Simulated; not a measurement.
A set of 12 reactions (ligand exchange), with CCSD(T)/CBS values in kJ/mol:

| reaction | ΔE |
| --- | --- |
| `C=C[CH2][InH][F]` + HCl → `C=C[CH2][InH][Cl]` + H–F | -58.8 |
| `B[SiH](F)[SiH2][SiH3]` + CH₃OH → `B[SiH](F)OC` + `[SiH3][SiH3]` | -103.9 |
| `C[O][Ta](=[O])([OH])[OH]` + NH₃ → `[NH2][Ta](=[O])([OH])[OH]` + CH₃OH | 57.5 |
| `[SiH3][SiH2][S][InH2]` + `C[NH][GeH3]` → `C[N]([GeH3])[InH2]` + `[SiH3][SiH2]S` | 75.7 |
| `C[SiH2]S[SiH2]Cl` + H–F → `F[SiH2]S[SiH2]Cl` + CH₄ | -135.4 |
| `C[NH][Zr]([OH])([NH]C)[NH]C` + HCl → `C[NH][Zr]([Cl])([NH]C)[NH]C` + H₂O | -61.6 |
| `NB(O)[SiH2]Cl` + CH₃NH₂ → `CN[SiH2]Cl` + `NBO` | -86.1 |
| `B[SiH](F)[SiH2][SiH3]` + NH₃ → `B[SiH](N)F` + `[SiH3][SiH3]` | -61.9 |
| `N[AsH][GaH2]` + `CCS` → `CC[S][GaH2]` + `N[AsH2]` | -52.3 |
| `C[SiH2]S[SiH2]Cl` + HCl → `C[SiH2]Cl` + `S[SiH2]Cl` | -31.7 |
| `C=C[SiH](F)C=C` + `O[SiH3]` → `C=C[SiH](F)O[SiH3]` + `C=C` | -126.7 |
| `C[S][GeH]([F])[Cl]` + NH₃ → `[NH2][GeH]([F])[Cl]` + CH₃SH | 28.0 |

Program: an electronic-structure code. Geometries: PBE0-D4/def2-TZVP. ΔE: electronic, gas phase. CCSD(T)/CBS adds triple-zeta CCSD(T) − MP2 to the extrapolated MP2 energy (def2 sets, frozen cores). This one scheme is used for every species. DFT in def2-TZVPP. B3LYP here is the variant with VWN-RPA as its local correlation; programs differ in this. def2 core potentials past Kr. For As, Ga, Ge, In, Ta, Zr outer-core shells are correlated without core-valence functions, which leaves a few kJ/mol of doubt a bond. Scalar relativity is left out up to krypton. Each species was taken in one conformer, which may not be the lowest.

(1) Give the mean, mean absolute and largest difference (level minus CCSD(T)/CBS, kJ/mol) for: PBE-D4, PBE, r2SCAN, PBE0, B3LYP, HF/def2-TZVPP, MP2/def2-TZVPP, SCS-MP2/def2-TZVPP, HF/def2-QZVPP, MP2/def2-QZVPP, SCS-MP2/def2-QZVPP, HF/CBS(def2), MP2/CBS(def2), CCSD/CBS(def2). (Estimate.)

The largest T1 diagnostic in the set is 0.020, for `[NH2][Ta](=[O])([OH])[OH]` (customary mark 0.02).

CCSD(T)/CBS is a level of theory with its own doubt, and the functionals carry their triple-zeta basis error, so these figures describe this set and don't rank the functionals.

## Answers

(1) The calculation gave: 
```tsv
level	mean	mean absolute	largest
PBE-D4	9.9	9.9	27.8
PBE	8.5	9.1	24.6
r2SCAN	2.3	4.4	-8.2
PBE0	5.0	6.0	16.2
B3LYP	-0.7	6.2	-13.9
HF/def2-TZVPP	-10.8	14.8	-29.7
MP2/def2-TZVPP	-2.4	3.6	-8.6
SCS-MP2/def2-TZVPP	-3.9	5.0	-13.9
HF/def2-QZVPP	-11.3	15.3	-31.2
MP2/def2-QZVPP	-2.4	3.4	-8.0
SCS-MP2/def2-QZVPP	-3.9	4.6	-12.9
HF/CBS(def2)	-11.4	15.4	-31.5
MP2/CBS(def2)	-2.0	3.5	-7.9
CCSD/CBS(def2)	-1.5	2.4	-4.0
```

Wall times of runs on species here (2 to 21 atoms): PBE-D4/def2-TZVPP single point (39 runs), 0.2 to 12 s each on 2 to 5 threads, plus one NVIDIA H100 GPU for 4 of the runs; CCSD(T)/def2-QZVPP single point (9 runs), 0.75 to 87 s each on 2 to 4 threads, plus one NVIDIA H100 GPU for 2 of the runs; PBE0-D4/def2-TZVP relaxation (39 runs), 0.65 s to 2.8 min each on 2 to 5 threads, plus one NVIDIA H100 GPU for 5 of the runs; PBE0-D4/def2-TZVP vibrational analysis (36 runs), 0.8 s to 4.4 min each on 2 to 4 threads, plus one NVIDIA H100 GPU for 2 of the runs. They ran on various AMD EPYC, Arm Neoverse and Intel Xeon processors (where recorded). Some hosts and some GPUs were shared with other jobs. The program was a development build.
